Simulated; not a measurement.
Input for the program:
Input:
```yaml
crystal:
  periodic: [false, false, false]
  atoms:
    - {symbol: Ge, position_ang: [0.00154695, 0.00039246, 0.05229261]}
    - {symbol: H, position_ang: [-0.07155721, -1.39870919, -0.82484686]}
    - {symbol: H, position_ang: [0.02205481, 1.38615059, -0.84851654]}
basis:
  gaussian:
    orbitals: cc-pVDZ
hamiltonian:
  xc: hf
total_charge: 1
magnetization: {spin_polarized: true, initial_magnetization: 1}
```

Question: Give the total energy at the level HF/cc-pVDZ.

Answer: -2076.1444 Eh

Question: What number of basis functions does HF/cc-pVDZ give?

Answer: 37

Question: What <S^2> does HF/cc-pVDZ give?

Answer: 0.764
